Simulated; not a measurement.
## Nudged elastic band run: Cl2H4SSi

Input:

```yaml
crystal:
  periodic: [false, false, false]
  atoms:
    - { symbol: Si, position_ang: [-0.170186, -0.370014, -0.155075] }
    - { symbol: H, position_ang: [-0.767725, -0.256602, 1.177547] }
    - { symbol: Cl, position_ang: [1.823635, -0.852125, 0.021092] }
    - { symbol: Cl, position_ang: [-0.350676, 1.420486, -1.15222] }
    - { symbol: H, position_ang: [-0.80882, -1.406699, -0.977325] }
    - { symbol: S, position_ang: [1.280722, 2.218532, 2.251121] }
    - { symbol: H, position_ang: [1.236214, 2.692797, 0.998169] }
    - { symbol: H, position_ang: [2.257237, 1.349223, 1.95529] }
basis:
  gaussian: { orbitals: def2-SVP }
hamiltonian:
  xc: { name: BHLYP }
  dispersion: d4
neb:
  order_check: false
  images: 7
  f_tol: 0.05
  max_iterations: 60
  final_atoms:
    - { symbol: Si, position_ang: [0.6194701, 0.45615848, -0.5969527] }
    - { symbol: H, position_ang: [-0.57995467, 0.03866817, 3.30442885] }
    - { symbol: Cl, position_ang: [2.24349086, -0.388663, -1.52442596] }
    - { symbol: Cl, position_ang: [-0.66189743, 1.22578255, -1.99372755] }
    - { symbol: H, position_ang: [-0.05877671, -0.6069499, 0.15047605] }
    - { symbol: S, position_ang: [1.20154418, 2.09995138, 0.61399496] }
    - { symbol: H, position_ang: [2.08774114, 1.3894382, 1.33103869] }
    - { symbol: H, position_ang: [-0.35121648, 0.58121212, 2.83376667] }
  initial_path:
    images:
      - { positions_ang: [[-0.170186, -0.370014, -0.155075], [-0.767725, -0.256602, 1.177547], [1.823635, -0.852125, 0.021092], [-0.350676, 1.420486, -1.15222], [-0.80882, -1.406699, -0.977325], [1.280722, 2.218532, 2.251121], [1.236214, 2.692797, 0.998169], [2.257237, 1.349223, 1.95529]] }
      - { positions_ang: [[-0.10102956, -0.29338012, -0.12300154], [-0.65281764, -0.14127995, 1.31180593], [1.92322735, -0.68672061, -0.04439641], [-0.42008058, 1.45566579, -1.1614499], [-0.73276221, -1.38156926, -0.85455106], [1.27826777, 2.15424032, 1.87455997], [1.45701368, 2.428437, 1.20104799], [1.7485822, 1.26020483, 1.91458401]] }
      - { positions_ang: [[-0.03187311, -0.21674624, -0.09092807], [-0.53791028, -0.0259579, 1.44606487], [2.02281969, -0.52131622, -0.10988482], [-0.48948516, 1.49084559, -1.1706798], [-0.65670442, -1.35643953, -0.73177711], [1.27581353, 2.08994865, 1.49799894], [1.67781335, 2.16407699, 1.40392697], [1.23992739, 1.17118666, 1.87387803]] }
      - { positions_ang: [[0.03728333, -0.14011236, -0.05885461], [-0.42300292, 0.08936414, 1.5803238], [2.12241204, -0.35591183, -0.17537324], [-0.55888974, 1.52602538, -1.17990969], [-0.58064663, -1.33130979, -0.60900317], [1.2733593, 2.02565697, 1.12143791], [1.89861303, 1.89971699, 1.60680596], [0.73127259, 1.0821685, 1.83317204]] }
      - { positions_ang: [[0.10643977, -0.06347849, -0.02678115], [-0.30809556, 0.20468619, 1.71458273], [2.22200439, -0.19050743, -0.24086165], [-0.62829432, 1.56120518, -1.18913959], [-0.50458884, -1.30618006, -0.48622922], [1.27090506, 1.96136529, 0.74487688], [2.11941271, 1.63535699, 1.80968495], [0.22261779, 0.99315033, 1.79246605]] }
      - { positions_ang: [[0.23469735, 0.06643075, -0.16932404], [-0.37606033, 0.16318169, 2.11204426], [2.22737601, -0.24004633, -0.56175273], [-0.6366951, 1.47734952, -1.39028658], [-0.39313581, -1.13137252, -0.3270529], [1.25356484, 1.99601181, 0.7121564], [2.11149482, 1.57387729, 1.69002338], [0.07915922, 0.89016578, 2.05279121]] }
      - { positions_ang: [[0.36295493, 0.19634, -0.31186693], [-0.44402511, 0.12167718, 2.50950579], [2.23274763, -0.28958522, -0.88264381], [-0.64509587, 1.39349386, -1.59143357], [-0.28168277, -0.95656498, -0.16787659], [1.23622462, 2.03065834, 0.67943592], [2.10357693, 1.51239759, 1.57036182], [-0.06429934, 0.78718123, 2.31311636]] }
      - { positions_ang: [[0.49121251, 0.32624924, -0.45440981], [-0.51198989, 0.08017268, 2.90696732], [2.23811924, -0.33912411, -1.20353489], [-0.65349665, 1.30963821, -1.79258056], [-0.17022974, -0.78175744, -0.00870027], [1.2188844, 2.06530486, 0.64671544], [2.09565903, 1.4509179, 1.45070026], [-0.20775791, 0.68419667, 2.57344151]] }
      - { positions_ang: [[0.6194701, 0.45615848, -0.5969527], [-0.57995467, 0.03866817, 3.30442885], [2.24349086, -0.388663, -1.52442596], [-0.66189743, 1.22578255, -1.99372755], [-0.05877671, -0.6069499, 0.15047605], [1.20154418, 2.09995138, 0.61399496], [2.08774114, 1.3894382, 1.33103869], [-0.35121648, 0.58121212, 2.83376667]] }
```

Launched with:

```bash
$ dft run input.yaml --threads 2 --pin off --max-ram 3072MiB --backend cpu --events-out ev --progress --plain --runs-dir out
```

Output, in part (warnings, iteration lines, the closing report on the highest movable image, with atoms numbered from 0):

```
NEB end point (image 0): max|allowed force component| = 2.752e-2 eV/Å (the criterion of neb.relax_end_points is 1.000e-2)
NEB end point (image 8): max|allowed force component| = 3.037e-3 eV/Å (the criterion of neb.relax_end_points is 1.000e-2)
NEB iter   1: max|band force component| = 5.180e2 eV/Å  barrier→ = 104.3975 eV  barrier← = 104.5366 eV  Δτ_max = 0.2000 Å  (210 SCF iters)
NEB iter   2: max|band force component| = 2.395e2 eV/Å  barrier→ = 50.8158 eV  barrier← = 50.9549 eV  Δτ_max = 0.2000 Å  (199 SCF iters)
NEB iter   3: max|band force component| = 1.247e2 eV/Å  barrier→ = 27.3769 eV  barrier← = 27.5160 eV  Δτ_max = 0.1985 Å  (188 SCF iters)
NEB iter   4: max|band force component| = 4.988e1 eV/Å  barrier→ = 11.9508 eV  barrier← = 12.0898 eV  Δτ_max = 0.1843 Å  (178 SCF iters)
NEB iter   5: max|band force component| = 2.391e1 eV/Å  barrier→ = 5.8269 eV  barrier← = 5.9659 eV  Δτ_max = 0.1932 Å  (176 SCF iters)
NEB iter   6: max|band force component| = 1.451e1 eV/Å  barrier→ = 4.4915 eV  barrier← = 4.6306 eV  Δτ_max = 0.1989 Å  (181 SCF iters)
NEB iter   7: max|band force component| = 1.381e1 eV/Å  barrier→ = 3.1644 eV  barrier← = 3.3035 eV  Δτ_max = 0.2000 Å  (180 SCF iters)
NEB iter   8: max|band force component| = 6.785e0 eV/Å  barrier→ = 3.3529 eV  barrier← = 3.4920 eV  Δτ_max = 0.2000 Å  (177 SCF iters)
NEB iter   9: max|band force component| = 4.010e0 eV/Å  barrier→ = 3.4850 eV  barrier← = 3.6241 eV  Δτ_max = 0.2000 Å  (184 SCF iters)
NEB iter  10: max|band force component| = 2.570e0 eV/Å  barrier→ = 2.9150 eV  barrier← = 3.0541 eV  Δτ_max = 0.2000 Å  (187 SCF iters)
NEB iter  11: max|band force component| = 4.286e0 eV/Å  barrier→ = 2.3343 eV  barrier← = 2.4734 eV  Δτ_max = 0.1000 Å  (179 SCF iters)
NEB iter  12: max|band force component| = 1.920e0 eV/Å  barrier→ = 1.8099 eV  barrier← = 1.9490 eV  Δτ_max = 0.1974 Å  (166 SCF iters)
NEB iter  13: max|band force component| = 6.486e-1 eV/Å  barrier→ = 1.7435 eV  barrier← = 1.8826 eV  Δτ_max = 0.1971 Å  (176 SCF iters)
NEB iter  14: max|band force component| = 1.050e0 eV/Å  barrier→ = 1.7049 eV  barrier← = 1.8440 eV  Δτ_max = 0.0995 Å  (172 SCF iters)
NEB iter  15: max|band force component| = 5.683e-1 eV/Å  barrier→ = 1.6732 eV  barrier← = 1.8123 eV  Δτ_max = 0.0999 Å  (165 SCF iters)
NEB iter  16: max|band force component| = 7.991e-1 eV/Å  barrier→ = 1.6624 eV  barrier← = 1.8015 eV  CI = image 6  Δτ_max = 0.1008 Å  (166 SCF iters)
NEB iter  17: max|band force component| = 1.079e0 eV/Å  barrier→ = 1.9598 eV  barrier← = 2.0988 eV  CI = image 6  Δτ_max = 0.2000 Å  (168 SCF iters)
NEB iter  18: max|band force component| = 1.124e0 eV/Å  barrier→ = 2.5048 eV  barrier← = 2.6438 eV  CI = image 6  Δτ_max = 0.1994 Å  (183 SCF iters)
NEB iter  19: max|band force component| = 1.436e0 eV/Å  barrier→ = 2.6859 eV  barrier← = 2.8250 eV  CI = image 6  Δτ_max = 0.1012 Å  (180 SCF iters)
NEB iter  20: max|band force component| = 1.370e0 eV/Å  barrier→ = 2.6229 eV  barrier← = 2.7620 eV  CI = image 6  Δτ_max = 0.2000 Å  (175 SCF iters)
NEB iter  21: max|band force component| = 1.427e0 eV/Å  barrier→ = 2.5788 eV  barrier← = 2.7179 eV  CI = image 6  Δτ_max = 0.1969 Å  (180 SCF iters)
NEB iter  22: max|band force component| = 1.387e0 eV/Å  barrier→ = 2.5702 eV  barrier← = 2.7093 eV  CI = image 6  Δτ_max = 0.2000 Å  (172 SCF iters)
NEB iter  23: max|band force component| = 1.151e0 eV/Å  barrier→ = 2.5683 eV  barrier← = 2.7074 eV  CI = image 6  Δτ_max = 0.1929 Å  (168 SCF iters)
NEB iter  24: max|band force component| = 8.993e-1 eV/Å  barrier→ = 2.5655 eV  barrier← = 2.7046 eV  CI = image 6  Δτ_max = 0.2000 Å  (170 SCF iters)
NEB iter  25: max|band force component| = 6.317e-1 eV/Å  barrier→ = 2.5644 eV  barrier← = 2.7035 eV  CI = image 6  Δτ_max = 0.2000 Å  (171 SCF iters)
NEB iter  26: max|band force component| = 7.204e-1 eV/Å  barrier→ = 2.5636 eV  barrier← = 2.7026 eV  CI = image 6  Δτ_max = 0.2000 Å  (168 SCF iters)
NEB iter  27: max|band force component| = 1.106e0 eV/Å  barrier→ = 2.5629 eV  barrier← = 2.7020 eV  CI = image 6  Δτ_max = 0.2000 Å  (171 SCF iters)
NEB iter  28: max|band force component| = 1.177e0 eV/Å  barrier→ = 2.5624 eV  barrier← = 2.7014 eV  CI = image 6  Δτ_max = 0.1980 Å  (166 SCF iters)
NEB iter  29: max|band force component| = 1.059e0 eV/Å  barrier→ = 2.5620 eV  barrier← = 2.7011 eV  CI = image 6  Δτ_max = 0.1989 Å  (172 SCF iters)
NEB iter  30: max|band force component| = 8.354e-1 eV/Å  barrier→ = 2.5618 eV  barrier← = 2.7009 eV  CI = image 6  Δτ_max = 0.2000 Å  (171 SCF iters)
NEB iter  31: max|band force component| = 8.539e-1 eV/Å  barrier→ = 2.5618 eV  barrier← = 2.7009 eV  CI = image 6  Δτ_max = 0.2000 Å  (164 SCF iters)
NEB iter  32: max|band force component| = 6.066e-1 eV/Å  barrier→ = 2.5617 eV  barrier← = 2.7008 eV  CI = image 6  Δτ_max = 0.2000 Å  (167 SCF iters)
NEB iter  33: max|band force component| = 3.489e-1 eV/Å  barrier→ = 2.5617 eV  barrier← = 2.7008 eV  CI = image 6  Δτ_max = 0.2000 Å  (161 SCF iters)
NEB iter  34: max|band force component| = 2.217e-1 eV/Å  barrier→ = 2.5617 eV  barrier← = 2.7008 eV  CI = image 6  Δτ_max = 0.2000 Å  (156 SCF iters)
NEB iter  35: max|band force component| = 2.957e-1 eV/Å  barrier→ = 2.5617 eV  barrier← = 2.7008 eV  CI = image 6  Δτ_max = 0.1013 Å  (154 SCF iters)
NEB iter  36: max|band force component| = 2.926e-1 eV/Å  barrier→ = 2.5617 eV  barrier← = 2.7008 eV  CI = image 6  Δτ_max = 0.1012 Å  (144 SCF iters)
NEB iter  37: max|band force component| = 2.501e-1 eV/Å  barrier→ = 2.5617 eV  barrier← = 2.7008 eV  CI = image 6  Δτ_max = 0.1010 Å  (147 SCF iters)
NEB iter  38: max|band force component| = 2.128e-1 eV/Å  barrier→ = 2.5617 eV  barrier← = 2.7008 eV  CI = image 6  Δτ_max = 0.1004 Å  (151 SCF iters)
NEB iter  39: max|band force component| = 1.357e-1 eV/Å  barrier→ = 2.5617 eV  barrier← = 2.7008 eV  CI = image 6  Δτ_max = 0.0996 Å  (142 SCF iters)
NEB iter  40: max|band force component| = 1.094e-1 eV/Å  barrier→ = 2.5617 eV  barrier← = 2.7008 eV  CI = image 6  Δτ_max = 0.0997 Å  (141 SCF iters)
NEB iter  41: max|band force component| = 9.635e-2 eV/Å  barrier→ = 2.5617 eV  barrier← = 2.7008 eV  CI = image 6  Δτ_max = 0.1004 Å  (145 SCF iters)
NEB iter  42: max|band force component| = 1.006e-1 eV/Å  barrier→ = 2.5617 eV  barrier← = 2.7008 eV  CI = image 6  Δτ_max = 0.1004 Å  (145 SCF iters)
NEB iter  43: max|band force component| = 1.044e-1 eV/Å  barrier→ = 2.5617 eV  barrier← = 2.7008 eV  CI = image 6  Δτ_max = 0.0501 Å  (144 SCF iters)
NEB iter  44: max|band force component| = 9.943e-2 eV/Å  barrier→ = 2.5617 eV  barrier← = 2.7008 eV  CI = image 6  Δτ_max = 0.0500 Å  (134 SCF iters)
NEB iter  45: max|band force component| = 8.405e-2 eV/Å  barrier→ = 2.5617 eV  barrier← = 2.7008 eV  CI = image 6  Δτ_max = 0.0501 Å  (144 SCF iters)
NEB iter  46: max|band force component| = 6.518e-2 eV/Å  barrier→ = 2.5617 eV  barrier← = 2.7008 eV  CI = image 6  Δτ_max = 0.0501 Å  (143 SCF iters)
NEB iter  47: max|band force component| = 5.121e-2 eV/Å  barrier→ = 2.5617 eV  barrier← = 2.7008 eV  CI = image 6  Δτ_max = 0.0501 Å  (145 SCF iters)
NEB iter  48: max|band force component| = 4.430e-2 eV/Å  barrier→ = 2.5617 eV  barrier← = 2.7008 eV  CI = image 6  Δτ_max = 0.0000 Å  (308 SCF iters)
Total energy: -43809.90478117 eV, -1609.9843052879 hartree
Atom 0 at     0.287151     0.170404     0.015742 Å, force    -0.000181     0.000170     0.000248 eV/Å
Atom 1 at    -0.292760     0.133969     1.615677 Å, force    -0.000054    -0.000010    -0.000075 eV/Å
Atom 2 at     2.158774    -0.475566    -0.602912 Å, force     0.000220    -0.000061    -0.000129 eV/Å
Atom 3 at    -0.900875     1.347581    -1.183533 Å, force    -0.000001     0.000012     0.000011 eV/Å
Atom 4 at    -0.409889    -1.125844    -0.087371 Å, force     0.000046    -0.000024    -0.000001 eV/Å
Atom 5 at     1.202302     2.172440     1.059019 Å, force    -0.000149    -0.000290    -0.000009 eV/Å
Atom 6 at     2.273732     1.580123     1.611440 Å, force    -0.000010    -0.000007     0.000015 eV/Å
Atom 7 at     0.181966     0.992491     1.690538 Å, force     0.000130     0.000210    -0.000060 eV/Å
Dipole moment:     0.013255    -0.149658     0.401829 e Å
```

The run converged. The profile has 2 maxima (images 1, 6) with wells between them (image 4): this band takes more than one step, which may be the mechanism or a detour left from its start path. Neighbouring images differ by up to 2.5 eV, so the band resolves the path poorly. A vibrational analysis at the climbing image gives one clearly imaginary mode, 1462i cm⁻¹: a first-order saddle point. The orbitals stay closed-shell, which can raise the energy where a bond breaks towards radicals; this wasn't checked here.

Final band (atoms are numbered from 1 in the order of the input):

```
image  path coordinate (Å)  energy (eV)  Si1–H2 (Å)  S6–H8 (Å)  Si1–S6 (Å)
    0                 0.00         0.00        1.46       1.34        3.82
    1                 1.70         0.09        1.47       1.34        3.73
    2                 3.40         0.05        1.47       1.34        3.76
    3                 5.11         0.02        1.47       1.34        3.98
    4                 6.80         0.02        1.47       1.34        3.74
    5                 8.50         0.09        1.47       1.34        3.68
    6                10.19         2.56        1.70       1.68        2.44
    7                11.63         0.22        2.77       2.45        2.14
    8                13.07        -0.14        4.10       3.11        2.12
```

Time of the run: 11 min on 2 threads of Arm Neoverse V1, with other jobs on the host, peak memory 0.22 GiB.
